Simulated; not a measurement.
Species: Np I. Configuration: [Rn] 5f4 6d1 7s2 (the NIST ground configuration). Calculated with a radial shooting solver on a logarithmic mesh with Libxc functionals: Dirac Kohn-Sham, BLYP, spin-unpolarised, spherical densities, finite nucleus; open shells fill j = l - 1/2 first; Fermi nuclear charge, rms radius 5.7436 fm.

Normalised radial functions P(r) = r R(r) (large component), r in bohr:

| r | 6s1/2 | 6p3/2 | 7s1/2 |
|---|---|---|---|
| 0.00102 | 0.0697 | 0.0013 | 0.0222 |
| 0.001648 | 0.0921 | 0.0031 | 0.0293 |
| 0.002663 | 0.1154 | 0.0072 | 0.0367 |
| 0.004339 | 0.1316 | 0.0166 | 0.0419 |
| 0.007011 | 0.1232 | 0.0360 | 0.0392 |
| 0.01133 | 0.0656 | 0.0716 | 0.0209 |
| 0.01831 | -0.0545 | 0.1230 | -0.0174 |
| 0.02959 | -0.1819 | 0.1592 | -0.0579 |
| 0.04782 | -0.1440 | 0.0966 | -0.0458 |
| 0.07729 | 0.1506 | -0.1112 | 0.0481 |
| 0.1259 | 0.2300 | -0.2013 | 0.0729 |
| 0.2035 | -0.2856 | 0.1544 | -0.0914 |
| 0.3288 | -0.1259 | 0.2225 | -0.0368 |
| 0.5314 | 0.5646 | -0.3928 | 0.1760 |
| 0.8588 | -0.3247 | -0.0858 | -0.1282 |
| 1.388 | -1.0028 | 0.7916 | -0.2102 |
| 2.243 | -0.4153 | 0.6624 | 0.3244 |
| 3.654 | -0.0407 | 0.1691 | 0.5670 |
| 5.905 | -0.0007 | 0.0125 | 0.3007 |
| 9.543 | 0.0000 | 0.0001 | 0.0557 |

6s1/2: eigenvalue -49.021 eV, 5 radial nodes at r = 0.0151, 0.0623, 0.160, 0.352, 0.764 bohr, <r> = 1.44 bohr, 90 % of the charge inside 2.05 bohr. 6p3/2: eigenvalue -21.171 eV, 4 radial nodes at r = 0.0614, 0.172, 0.395, 0.896 bohr, <r> = 1.86 bohr, 90 % of the charge inside 2.70 bohr. 7s1/2: eigenvalue -4.098 eV, 6 radial nodes at r = 0.0151, 0.0623, 0.160, 0.350, 0.744, 1.72 bohr, <r> = 4.03 bohr, 90 % of the charge inside 5.94 bohr.

Run time: the run behind this took 0.25 s (wall time) on one thread (processor not recorded).
